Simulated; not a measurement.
O$_{2}$Zr, charge +1, doublet (typed; the unrestricted solution is spin-contaminated), geometry from GFN2-xTB (such geometries of metal compounds can be far from the true shape) (the multiplicity is a formal guess) (core potentials on Zr).

Here is a job for the program.
Input:
```yaml
crystal:
  periodic: [false, false, false]
  atoms:
    - {symbol: Zr, position_ang: [-0.15826003, -0.17493685, -0.22637589]}
    - {symbol: O, position_ang: [1.46587311, 0.63453628, -0.33464232]}
    - {symbol: O, position_ang: [-0.67457295, 0.24014796, 1.46652175]}
basis:
  gaussian:
    orbitals: def2-SVP
hamiltonian:
  xc: hf
total_charge: 1
magnetization: {spin_polarized: true, initial_magnetization: 1}
```

### Question
What is the computed number of basis functions (unnamed code with HF/def2-SVP)?

### Answer
59

### Question
What total energy does HF/def2-SVP give?

### Answer
-195.8553 Eh

### Question
Estimate the <S^2> that HF/def2-SVP returns for this input.

### Answer
1.190
